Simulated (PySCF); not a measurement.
[Ti(NCH)4]2+: Ti(II) (d2), charge +2. The structure is a model geometry with rigid ligands and bond lengths from ionic radii, not a minimum; coordination tetrahedral, point group Td, metal–donor distances 2.16 Å.

Method (PySCF 2.14, density fitting): CASSCF(2,5) with orbitals averaged over all microstates of the shell, strongly contracted NEVPT2 on the averaged canonical orbitals; basis x2c-TZVPall on the metal, x2c-SVPall elsewhere; spin-free X2C; gas phase; spin-orbit coupling by state interaction with the mean-field operator over all roots.

CASSCF energies above the lowest CASSCF root:

| state | CASSCF / cm⁻¹ |
| --- | --- |
| 3A2 | 0 |
| 3T2 | 5701 |
| 3T1 | 9614 |
| 1E | 11319 |
| 1T2 | 16932 |
| 3T1 | 18414 |
| 1A1 | 18446 |
| 1T1 | 20359 |
| 1E | 23492 |
| 1T2 | 25376 |
| 1A1 | 45211 |

**Question.** How does dynamic correlation (SC-NEVPT2) move these states?

**Answer.** 
```
state  NEVPT2 / cm⁻¹  shift / cm⁻¹
  3A2              0             0
  3T2           5916          +215
  3T1           9777          +163
   1E           9353         -1967
  1T2          15154         -1778
  3T1          16472         -1942
  1A1          16166         -2280
  1T1          18487         -1872
   1E          21896         -1596
  1T2          23637         -1739
  1A1          37571         -7640
```

The geometry is a model, and the complex may not exist in this form.

Timing: the PySCF run behind this (13 atoms in its input) took 14 s of wall time on one thread of Arm Neoverse V1, with a peak memory of 0.44 GiB. The host was shared, so the time is rough.
